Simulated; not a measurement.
Calculated with an electronic-structure code (gas phase, PBE0-D4/def2-TZVP geometries, no zero-point term in ΔE). CCSD(T)/CBS is the MP2 limit (def2-TZVPP, def2-QZVPP) plus CCSD(T) − MP2 in def2-TZVPP, frozen cores. This one scheme is used for every species. Functionals use def2-TZVPP. B3LYP here is the variant with VWN-RPA as its local correlation; programs differ in this. One conformer a species, not always the lowest.

Consider the ligand exchange at a B–Cl bond: `CB(Cl)O[SiH3]` + H–F → `CB(F)O[SiH3]` + HCl.

```tsv
level	ΔE (kJ/mol)	difference from CCSD(T)/CBS
r2SCAN-D4	-56.8	-6.0
BHLYP-D4	-61.7	-10.9
PBE-QIDH	-52.4	-1.6
revPBE	-54.7	-3.9
PBE0	-54.9	-4.1
B3LYP	-66.2	-15.4
r2SCAN0	-57.9	-7.1
CAM-B3LYP	-69.3	-18.5
HF/def2-SVP	-77.5	-26.7
CCSD/def2-SVP	-68.2	-17.4
CCSD(T)/def2-SVP	-66.2	-15.4
MP2/def2-TZVPP	-47.8	3.0
HF/def2-QZVPP	-76.3	-25.5
MP2/def2-QZVPP	-45.0	5.8
HF/CBS(def2)	-76.3	-25.5
CCSD/CBS(def2)	-54.8	-4.0
CCSD(T)/CBS	-50.8	0
```

Task: What do rigid-rotor, harmonic-oscillator terms from PBE0-D4/def2-TZVP frequencies (298.15 K, 1 bar) make of the CCSD(T)/CBS value? (Best estimate.)

Result: Computed: ΔZPE = -3.3 kJ/mol, ΔH = -54.4 kJ/mol, ΔS = 12 J/(mol·K), ΔG = -57.9 kJ/mol. Modes under 50 cm⁻¹ make the entropy rough.

Largest T1 diagnostic among the species: 0.012.

At CCSD(T), def2-SVP lies −15.4 kJ/mol from the extrapolated value and def2-TZVPP −5.2 kJ/mol. The D4 term adds +8.1 kJ/mol with B3LYP and +4.3 kJ/mol with PBE0; it sums over pairs of atoms, weighted by their polarisabilities, and B3LYP, whose exchange is more repulsive, gets the larger term. In def2-TZVPP, CCSD(T) changes the Hartree–Fock value by +19.8 kJ/mol (the triples alone add +3.9 kJ/mol) and MP2 changes it by +28.0 kJ/mol.

CCSD(T)/CBS has its own doubt, a few kJ/mol and more with outer-core shells, so smaller differences from it don't rank the levels.

Wall-clock times of runs on species here (2 to 11 atoms): CCSD(T)/def2-QZVPP single point (2 runs), 0.75 to 0.95 s each on 2 threads; CCSD(T)/def2-SVP single point (4 runs), 0.1 to 6 s each on 2 to 4 threads; MP2/def2-QZVPP single point (2 runs), 21 to 31 s each on 4 threads; CCSD(T)/def2-TZVPP single point (4 runs), 0.25 s to 2.9 min each on 2 to 4 threads. The processor was Arm Neoverse V1 (where recorded). Some hosts were shared, so the times are rough. The program was a development build.
